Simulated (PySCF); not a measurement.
The aim was a calculation of carbon atom (C), triplet with PBE0/6-31+G*, IEF-PCM(water) run with PySCF.

The PySCF input:
```python
from pyscf import gto, scf, dft, solvent

mol = gto.Mole()
mol.atom = '''
    C     0.000000    0.000000    0.000000
'''
mol.basis = '6-31+g*'
mol.charge = 0
mol.spin = 2
mol.verbose = 4
mol.build()

mf = dft.UKS(mol)
mf.xc = 'pbe0'
mf = mf.PCM()
mf.with_solvent.method = 'IEF-PCM'
mf.with_solvent.eps = 'water'
mf.kernel()
```

The log (banner, timings and long lists left out):

```
DIIS = <class 'pyscf.scf.diis.CDIIS'>
diis_start_cycle = 1
diis_space = 8
diis_damp = 0
SCF conv_tol = 1e-09
SCF conv_tol_grad = None
SCF max_cycles = 50
direct_scf = True
direct_scf_tol = 1e-13
number electrons alpha = 4  beta = 2
XC library pyscf.dft.libxc version 7.1.2
    S. Lehtola, C. Steigemann, M. J. T. Oliveira, and M. A. L. Marques,  SoftwareX 7, 1–5 (2018)
XC functionals = pbe0
    C. Adamo and V. Barone,  J. Chem. Phys. 110, 6158 (1999)
    M. Ernzerhof and G. E. Scuseria,  J. Chem. Phys. 110, 5029 (1999)
radial grids:
    Treutler-Ahlrichs [JCP 102, 346 (1995); DOI:10.1063/1.469408] (M4) radial grids

becke partition: Becke, JCP 88, 2547 (1988); DOI:10.1063/1.454033
pruning grids: <function nwchem_prune>
grids dens level: 3
symmetrized grids: False
atomic radii adjust function: <function treutler_atomic_radii_adjust>
small_rho_cutoff = 0
******** <class 'pyscf.solvent.pcm.PCM'> (In testing) ********

WARN: PCM is an experimental feature. It is still in testing.
Features and APIs may be changed in the future.

lebedev_order = 29 (302 grids per sphere)
eps = water
frozen = False
Set gradient conv threshold to 3.16228e-05
tot grids = 14120
Traceback (most recent call last):
  File "input.py", line 18, in <module>
  File "<string>", line 2, in kernel
  File "site-packages/pyscf/scf/hf.py", line 2099, in scf
  File "site-packages/pyscf/scf/hf.py", line 132, in kernel
  File "site-packages/pyscf/solvent/_attach_solvent.py", line 88, in get_veff
  File "site-packages/pyscf/solvent/ddcosmo.py", line 764, in kernel
  File "site-packages/pyscf/solvent/pcm.py", line 470, in _get_vind
  File "site-packages/pyscf/solvent/pcm.py", line 433, in build
TypeError: unsupported operand type(s) for -: 'str' and 'float'
```

Q: Diagnose this run.

A: Eps was given the solvent's name. The program stops before any SCF cycle: `TypeError: unsupported operand type(s) for -: 'str' and 'float'`. Mend: 78.3553.
```diff
 mf.with_solvent.method = 'IEF-PCM'
-mf.with_solvent.eps = 'water'
+mf.with_solvent.eps = 78.3553
 mf.kernel()
```
The mended run converges to -37.79804 Eh.
